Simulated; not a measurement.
Values are calculated unless marked as measured or tabulated.
All-electron atom: the antimony ion Sb2+ in [Kr] 4d10 5s2 5p1 (the NIST ground configuration). Code: a radial shooting solver on a logarithmic mesh with Libxc functionals. Model: scalar-relativistic Kohn-Sham, r2SCAN, spin-unpolarised, spherical densities, finite nucleus; meta-GGA in the generalised Kohn-Sham scheme; Fermi nuclear charge, rms radius 4.6802 fm.

Local quantities along the radius. ELF = 1/(1 + alpha^2) is the electron localisation function; alpha = (tau - tau_W)/tau_unif compares the Pauli kinetic energy density with that of the uniform gas; s = |grad rho|/(2 (3 pi^2)^(1/3) rho^(4/3)) is the reduced gradient. tau is taken from the large components.

| r (bohr) | ELF | alpha | s |
|---|---|---|---|
| 0.001138 | 0.999 | 0.02319 | 0.7274 |
| 0.001518 | 0.999 | 0.02341 | 0.6446 |
| 0.002009 | 0.999 | 0.02428 | 0.5868 |
| 0.00268 | 0.999 | 0.02609 | 0.5461 |
| 0.003574 | 0.999 | 0.02923 | 0.5216 |
| 0.004729 | 0.999 | 0.03430 | 0.5116 |
| 0.006307 | 0.998 | 0.04309 | 0.5149 |
| 0.008412 | 0.997 | 0.05873 | 0.5329 |
| 0.01122 | 0.992 | 0.08873 | 0.5674 |
| 0.01485 | 0.978 | 0.1496 | 0.6184 |
| 0.0198 | 0.920 | 0.2942 | 0.6845 |
| 0.02641 | 0.710 | 0.6396 | 0.7305 |
| 0.03494 | 0.398 | 1.230 | 0.6564 |
| 0.0466 | 0.330 | 1.423 | 0.4146 |
| 0.06216 | 0.556 | 0.8931 | 0.2818 |
| 0.0829 | 0.747 | 0.5814 | 0.3561 |
| 0.1097 | 0.676 | 0.6915 | 0.4931 |
| 0.1463 | 0.361 | 1.329 | 0.4800 |
| 0.1951 | 0.415 | 1.187 | 0.2306 |
| 0.2582 | 0.721 | 0.6216 | 0.2907 |
| 0.3444 | 0.718 | 0.6264 | 0.5600 |
| 0.4593 | 0.244 | 1.761 | 0.6927 |
| 0.6126 | 0.404 | 1.216 | 0.1925 |
| 0.8105 | 0.764 | 0.5557 | 0.3522 |
| 1.081 | 0.651 | 0.7329 | 0.6539 |
| 1.442 | 0.334 | 1.411 | 0.9074 |
| 1.908 | 0.297 | 1.538 | 0.9381 |
| 2.544 | 0.532 | 0.9377 | 1.270 |
| 3.394 | 0.426 | 1.160 | 2.466 |
| 4.526 | 0.056 | 4.123 | 6.053 |
| 5.989 | 0.001 | 26.12 | 18.79 |

On this mesh the ELF has minima near r = 0.040, 0.17, 0.53, 1.7 bohr, which separate the shells, and maxima near 0.095 (0.75), 0.30 (0.77), 0.81 (0.76), 2.9 (0.55).

Timing: the calculation behind this took 0.17 s on one thread (processor not recorded).
